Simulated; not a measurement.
Program: an electronic-structure code.

Input file:

```yaml
crystal:
  periodic: [false, false, false]
  atoms:
    - { symbol: B, position_ang: [-0.024944, 0.471552, -0.034674] }
    - { symbol: F, position_ang: [-0.020814, 0.809504, 1.245147] }
    - { symbol: F, position_ang: [1.126443, 0.225757, -0.638035] }
    - { symbol: Cl, position_ang: [-1.531856, 0.376483, -0.925331] }
    - { symbol: H, position_ang: [-0.251283, -2.371136, 0.774969] }
    - { symbol: H, position_ang: [-0.106446, -2.017361, 1.442123] }
basis:
  gaussian: { orbitals: def2-SVP }
hamiltonian:
  xc: pbe
  dispersion: d4
neb:
  order_check: false
  images: 7
  f_tol: 0.03
  max_iterations: 8
  final_atoms:
    - { symbol: B, position_ang: [-0.07328317, -0.44574908, -0.40989626] }
    - { symbol: F, position_ang: [-0.05550298, -0.02113631, 1.85641435] }
    - { symbol: F, position_ang: [1.09709632, 0.13417613, -0.63856565] }
    - { symbol: Cl, position_ang: [-1.55219963, 0.38593361, -0.88992876] }
    - { symbol: H, position_ang: [-0.11461759, -1.61871702, -0.0922525] }
    - { symbol: H, position_ang: [-0.11039295, -0.93970832, 2.03842781] }
  initial_path: idpp
  optimiser: quickmin
```

Run as:

```bash
$ dft run input.yaml --threads 1 --pin off --max-ram 2048MiB --backend cpu --events-out ev --progress --plain --runs-dir out
```

Question: Does this input run?

Answer: The input was rejected before any iteration.

```
Error: YAML parse error: error: line 28 column 14: unknown variant `quickmin`, expected one of quadratic_models, fire, lbfgs
  --> <input>:28:14
   |
26 |     - { symbol: H, position_ang: [-0.11039295, -0.93970832, 2.03842781] }
27 |   initial_path: idpp
28 |   optimiser: quickmin
   |              ^ unknown variant `quickmin`, expected one of quadratic_models, fire, lbfgs
```

Run time: the PBE-D4/def2-SVP path search behind this (6 atoms in its input) lasted 0.02 s of wall time on one thread of AMD EPYC 9R45 (Zen 5). The host was shared, so the time is rough. The program was a development build.
